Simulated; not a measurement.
Isolated molecules relaxed with PBE0-D4/def2-TZVP; ΔE leaves out vibrations. CBS: MP2 limit from def2 TZ/QZ plus the TZ coupled-cluster correction, frozen cores. Functionals use def2-TZVPP. B3LYP here is the variant with VWN-RPA as its local correlation; programs differ in this. def2 core potentials past Kr. For Ga, Sn outer-core shells are correlated without core-valence functions, which leaves a few kJ/mol of doubt a bond. Scalar relativity is left out up to krypton. Each species was taken in one conformer, which may not be the lowest.

`C[CH](C)[GaH][CH](C)C` + `[OH][SnH2][F]` → `C[CH](C)[GaH2]` + `CC(C)[O][SnH2][F]`  (redistribution)

Question: Is it downhill or uphill in electronic energy at CCSD(T)/CBS, and by how much? (An estimate is asked.)

Answer: The calculation gave: Uphill: ΔE = +10.6 kcal/mol.

Question: What do these levels give: PBE0-D4, PBE, B3LYP, SCS-MP2/def2-TZVPP, SCS-MP2/def2-QZVPP, HF/CBS(def2)? (An estimate is asked.)

Answer: The calculation gave: PBE0-D4 9.6, PBE 9.3, B3LYP 7.9, SCS-MP2/def2-TZVPP 10.3, SCS-MP2/def2-QZVPP 10.6, HF/CBS(def2) 4.6 kcal/mol.

Largest T1 diagnostic among the species: 0.014.

In def2-TZVPP, CCSD(T) changes the Hartree–Fock value by +5.0 kcal/mol (the triples alone add +0.3 kcal/mol) and MP2 changes it by +7.1 kcal/mol.

Wall-clock times of runs on species here (6 to 22 atoms): PBE0-D4/def2-TZVPP single point (4 runs), 1.6 to 9.5 s each on 2 to 5 threads, plus one NVIDIA H100 GPU for 2 of the runs; PBE0-D4/def2-TZVP vibrational analysis (2 runs), 45 s to 2.5 min each on 2 to 4 threads. They ran on AMD EPYC 7R13 or Arm Neoverse V2. The hosts and some GPUs were shared with other jobs. The program was a development build.
